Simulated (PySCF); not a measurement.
Rows and methods have been separated. Pair them.

Compound: Cu(hfac)(CO), C6HCuF6O3 (singlet state).
SMILES: `[O+]#[C-]->[Cu]1[O]C(=CC(=[O]->1)C(F)(F)F)C(F)(F)F`

The closed-shell ground state was solved 3 times with PySCF (density fitting, gas phase), always in the pcSseg-1 (pcSseg-2 on Cu) basis (333 functions), with these functionals: B3LYP, PBE and PBE0. Geometry: PBE0-D3(BJ)/def2-SVP; no solvent, vibrations or thermal averaging.

| row | total energy (Eh) | HOMO (eV) | LUMO (eV) | dipole (D) |
| --- | --- | --- | --- | --- |
| P | -2694.5798 | -7.46 | -2.61 | 2.82 |
| Q | -2693.2685 | -6.30 | -3.28 | 2.32 |
| R | -2693.2177 | -7.67 | -2.42 | 2.94 |

Q: Which functional belongs to which row?

A: P = B3LYP, Q = PBE, R = PBE0. By rising HOMO–LUMO gap: PBE (GGA) 3.02 eV; B3LYP (global hybrid, 20 % exact exchange) 4.85 eV; PBE0 (global hybrid, 25 % exact exchange) 5.25 eV. Total energies of different functionals aren't bounds to one another; each is stationary for its own functional.

Timing: 3 timed runs behind this (inputs of 17 atoms) took 85 s to 1.8 min of wall time each, on 2 threads of Intel Xeon Platinum 8488C. The hosts were shared with other jobs, which can slow a run.
